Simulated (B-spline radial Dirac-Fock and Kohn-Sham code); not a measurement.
## Radiative decay of the L3 hole in Lr³⁺

System: the Lr³⁺ ion, configuration [Rn] 5f14, inside a Watson sphere of charge -3 and radius 1.8 Å (a model of the Madelung potential; inside it an electron's potential energy is raised by 24.0 eV).

The computed values come from a radial B-spline solver: one-electron (LDA, Dirac) transition rates at Dirac-Fock energies.

```
        line  multipole  energy (eV)  width (meV)  share (%)
  Lℓ (L3-M1)         E1      14423.3          322       5.32
       L3-M2         E2      14876.4         4.33     0.0716
       L3-M3         E2      16487.6         4.05     0.0669
 Lα2 (L3-M4)         E1      17179.6          451       7.45
 Lα1 (L3-M5)         E1      17478.5         3950       65.3
 Lβ6 (L3-N1)         E1      20172.9         83.6       1.38
Lβ15 (L3-N4)         E1      21162.9         94.4       1.56
 Lβ2 (L3-N5)         E1      21240.8          881       14.6
       L3-N6         E2      21677.9         1.84     0.0304
       L3-N7         E2      21699.3         10.0      0.165
 Lβ7 (L3-O1)         E1      21838.2         23.4      0.387
       L3-O4         E1      22178.4         20.7      0.342
 Lβ5 (L3-O5)         E1      22195.7          193       3.18
       L3-P1         E1      22283.4         4.80     0.0794
       L3-O7         E2      22348.5         1.55     0.0256
```

The listed lines hold 100.0 % of the radiative rate. The radiative width is 6.05 eV in the length form and 6.14 eV in the velocity form; the two differ because the transition energies are not eigenvalue differences of the potential that gave the orbitals.
